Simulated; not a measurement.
Consider the formal exchange of groups at the Nb–N bond: `[NH2][Nb]([OH])([F])=[S]` + CH₄ → `[CH3][Nb]([OH])([F])=[S]` + NH₃.

Computed with an electronic-structure code on PBE0-D4/def2-TZVP structures; ΔE is electronic, products minus reactants. CCSD(T)/CBS is the MP2 limit (def2-TZVPP, def2-QZVPP) plus CCSD(T) − MP2 in def2-TZVPP, frozen cores. This one scheme is used for every species. DFT in def2-TZVPP. B3LYP here is the variant with VWN-RPA as its local correlation; programs differ in this. def2 core potentials past Kr. For Nb outer-core shells are correlated without core-valence functions, which leaves a few kJ/mol of doubt a bond. Each species was taken in one conformer, which may not be the lowest.

```tsv
level	ΔE (kJ/mol)	difference from CCSD(T)/CBS
PBE-D4	103.5	3.4
PBE0-D4	102.1	2.0
BHLYP-D4	106.8	6.7
ωB97M-V	102.4	2.3
BLYP	108.8	8.7
B3LYP	107.7	7.6
r2SCAN0	104.3	4.2
BHLYP	107.2	7.1
RPA@PBE/def2-TZVPP	99.9	-0.2
CCSD/def2-SVP	114.4	14.3
CCSD(T)/def2-SVP	116.5	16.4
HF/def2-TZVPP	106.4	6.3
CCSD/def2-TZVPP	100.1	0.0
CCSD(T)/def2-TZVPP	101.3	1.2
MP2/def2-QZVPP	103.9	3.8
CCSD/CBS(def2)	98.8	-1.3
CCSD(T)/CBS	100.1	0
```

Largest T1 diagnostic among the species: 0.023, so the coupled-cluster value is less sure than usual.

Leaving LDA and LC-ωPBE aside and taking each functional with its dispersion term where it has one, the values, not all of them listed here, spread over 7.4 kJ/mol, from HSE06-D4 to CAM-B3LYP-D4. At CCSD(T), def2-SVP lies +16.4 kJ/mol from the extrapolated value and def2-TZVPP +1.2 kJ/mol.

CCSD(T)/CBS has its own doubt, a few kJ/mol and more with outer-core shells, so smaller differences from it don't rank the levels.

Wall times of runs on species here (4 to 9 atoms): PBE0-D4/def2-TZVPP single point (4 runs), 0.25 to 2.2 s each; B3LYP-D4/def2-TZVPP single point (4 runs), 0.4 to 3.3 s each; wB97M-V/def2-TZVPP single point (4 runs), 0.9 to 8.5 s each; CCSD(T)/def2-TZVPP single point (4 runs), 0.55 to 86 s each. They ran on 2 to 4 threads of AMD EPYC 7R13 or Intel Xeon 6975P-C (where recorded). Some hosts were shared, and the program was a development build.
